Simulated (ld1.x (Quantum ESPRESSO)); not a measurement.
## Pseudopotential generation for O: PAW, LDA (PZ), non-relativistic.

The input file (ld1.x (Quantum ESPRESSO) 7.5):

```
&input
   title='O', zed=8., rel=0, dft='PZ', iswitch=3,
   config='[He] 2s2 2p2',
   nld=2, rlderiv=1.60, eminld=-6.0, emaxld=5.0, deld=0.02
 /
 &inputp
   pseudotype=3, lpaw=.true., tm=.true., lloc=-1, rcloc=0.95,
   nlcc=.true., rcore=0.45,
   which_augfun='BESSEL', rmatch_augfun=0.70,
   file_pseudopw='O.UPF', file_wfcaegen='ae.wfc', file_wfcncgen='nc.wfc', file_beta='beta', file_chi='chi', file_wfcusgen='us.wfc'
 /
4
2S  1  0   2.00   0.00  0.75  0.95  0.0
2S  1  0   0.00  -2.30  0.75  0.95  0.0
2P  2  1   2.00   0.00  1.10  1.45  0.0
2P  2  1   0.00  -1.70  1.10  1.45  0.0
 &test
   configts(1)='2s2 2p2'
 /
```

Command:

```bash
ld1.x < O.in > O.out
```

Output (shortened: banner, matrices, multipoles, cross overlaps and the repeated all-electron block are left out):

```
Program LD1 v.7.5
     --------------------------- All-electron run ----------------------------

     O

     atomic number is  8.00
     dft =PZ   lsd =0 sic =0 latt =0  beta=0.20 tr2=1.0E-14
     Exchange-correlation= PZ
                           (   1   1   0   0   0   0   0)
     mesh =1095 r(mesh) =  99.04343 a.u. xmin = -7.00 dx = 0.01250
     1 Ry =  13.60569312 eV

     n l     nl                  e(Ry)          e(Ha)          e(eV)
     1 0     1S 1( 2.00)       -40.6771       -20.3385      -553.4399
     2 0     2S 1( 2.00)        -4.2597        -2.1299       -57.9566
     2 1     2P 1( 2.00)        -3.1865        -1.5933       -43.3550

     final scf error:  5.0E-15 reached in  32 iterations

     Etot =    -145.241149 Ry,     -72.620574 Ha,   -1976.106497 eV

     Ekin =     144.665027 Ry,      72.332513 Ha,    1968.267963 eV
     Encl =    -329.689685 Ry,    -164.844843 Ha,   -4485.656684 eV
     Eh   =      53.311986 Ry,      26.655993 Ha,     725.346524 eV
     Exc  =     -13.528477 Ry,      -6.764238 Ha,    -184.064300 eV

     normalization and overlap integrals

     s(1S/1S) =  1.000000  <r> =   0.2007  <r2> =    0.0544  r(max) =   0.1298
     s(2S/2S) =  1.000000  <r> =   1.0347  <r2> =    1.2734  r(max) =   0.8357
     s(2P/2P) =  1.000000  <r> =   1.0008  <r2> =    1.2509  r(max) =   0.7375

     ------------------------ End of All-electron run ------------------------

     --------------------- Generating PAW atomic setup --------------------

      Generating local potential from pseudized AE potential:
      Matching radius rcloc =   0.9500

      Local pseudo, rcloc= 0.947 Estimated cut-off energy=    25.69 Ry

      Computing core charge for nlcc:

       r > 0.45 : true rho core
       r < 0.45 : rho core = a sin(br)/r    a=   3.97  b=   5.91

      Integrated core pseudo-charge :   0.40
      Wfc-us  2S rcutus= 0.947  Estimated cut-off energy=    51.06 Ry
      Wfc-us  2S rcutus= 0.947  Estimated cut-off energy=    55.40 Ry
      Wfc-us  2P rcutus= 1.449  Estimated cut-off energy=    38.40 Ry
      Wfc-us  2P rcutus= 1.449  Estimated cut-off energy=    57.61 Ry

     Required augmentation: BESSEL   radius:    0.700000
     Suggested rho cutoff for augmentation: 110.71 Ry

     Estimated PAW energy =  -36.445050 Ryd

     ------------------- End of pseudopotential generation -------------------

     Computing logarithmic derivative in   1.59094
     Computing logarithmic derivative in   1.59094
     Computing the partial wave expansion
     R is outside the sphere for l=    0 j= 0.00
     R is outside the sphere for l=    0 j= 0.00
     R is outside the sphere for l=    1 j= 0.00
     R is outside the sphere for l=    1 j= 0.00

     ---------------------- Testing the pseudopotential ----------------------

     O

     atomic number is  8.00   valence charge is  6.00
     dft = SLA  PZ   NOGX NOGC   lsd =0 sic =0 latt =0  beta=0.20 tr2=1.0E-14
     mesh =1095 r(mesh) =  99.04343 xmin = -7.00 dx = 0.01250

     n l     nl             e AE (Ry)        e PS (Ry)    De AE-PS (Ry)
     1 0     2S   1( 2.00)       -4.25973       -4.25973        0.00000
     2 1     2P   1( 2.00)       -3.18653       -3.18653       -0.00000

     eps = 5.6E-18  iter =  3

     Etot =    -145.241149 Ry,     -72.620574 Ha,   -1976.106497 eV
     Etotps =   -36.445049 Ry,     -18.222524 Ha,    -495.860151 eV

     Ekin =      29.514906 Ry,      14.757453 Ha,     401.570747 eV
     Encl =     -66.734443 Ry,     -33.367221 Ha,    -907.968349 eV
     Ehrt =      14.302965 Ry,       7.151482 Ha,     194.601749 eV
     Ecxc =     -13.528476 Ry,      -6.764238 Ha,    -184.064299 eV
     (Ecc =      -0.576670 Ry,      -0.288335 Ha,      -7.845995 eV)

     ---------------------- End of pseudopotential test ----------------------
```

Generation and configuration tests took about 1.1 s on one core of a shared server CPU.
